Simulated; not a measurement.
`F[SiH](F)[AlH2]` + `[SiH3][AlH][SH]` → `[AlH2][S][AlH][SiH3]` + `F[SiH2]F` at 298.15 K and 1 bar (cleavage of the Al–Si bond).

Computed with an electronic-structure code on PBE0-D4/def2-TZVP structures; ΔE is electronic, products minus reactants. CCSD(T)/CBS adds triple-zeta CCSD(T) − MP2 to the extrapolated MP2 energy (def2 sets, frozen cores). This one scheme is used for every species. One conformer a species, not always the lowest. Close contacts that the SMILES don't draw, and that count in the energies: H···Al 2.01 Å in `[AlH2][S][AlH][SiH3]`.

```
               species  CCSD(T)/CBS energy (Eh)  H − E (kJ/mol)  S (J/(mol·K))
     `F[SiH](F)[AlH2]`               -732.58614            93.0          342.9
     `[SiH3][AlH][SH]`               -931.90162           127.0          341.4
`[AlH2][S][AlH][SiH3]`              -1174.55075           150.9          369.1
            `F[SiH2]F`               -489.99391            72.3          262.5
```

H − E and S are ideal-gas, rigid-rotor, harmonic terms from PBE0-D4/def2-TZVP, for one conformer and one mirror image of each species. 1 Eh = 2625.50 kJ/mol, R = 8.31446 J/(mol·K).

Task: By hand: ΔE, ΔH, ΔS and ΔG.

Result: ΔE = (-1174.55075) + (-489.99391) − (-732.58614) − (-931.90162) = -0.05690 Eh = -149.4 kJ/mol. Δ(H − E) = 150.9 + 72.3 − 93.0 − 127.0 = 3.2, so ΔH = -146.2 kJ/mol. ΔS = 369.1 + 262.5 − 342.9 − 341.4 = -52.7 J/(mol·K). ΔG = -146.2 − 298.15 × (-52.7)/1000 = -130.5 kJ/mol.

Task: By hand: the equilibrium constant, and the temperature at which ΔG would vanish if ΔH and ΔS stayed fixed.

Result: log₁₀ K = −ΔG/(RT ln 10) = 22.9. ΔG = 0 at ΔH/ΔS = 2774 K, far beyond where these terms or the molecules hold.

ΔH outweighs TΔS. A doubt of 5 kJ/mol in ΔE shifts log₁₀ K by 0.9 here. Other conformers and mirror images would add mixing entropy, several J/(mol·K) or more a flexible species. Modes under 60 cm⁻¹, often nearly free rotors, make the harmonic entropy too high. These are equilibria of isolated gas molecules and say nothing of rates. Largest T1 diagnostic: 0.013 (customary marks: 0.02 for closed shells, 0.045 for open ones).

Wall times of runs on species here (5 to 10 atoms): PBE0-D4/def2-TZVP relaxation (4 runs), 2.6 s to 4.6 min each; PBE0-D4/def2-TZVP vibrational analysis (4 runs), 4.1 s to 4.4 min each. They ran on 2 to 4 threads of various Arm Neoverse and Intel Xeon processors. The hosts were shared, and the program was a development build.
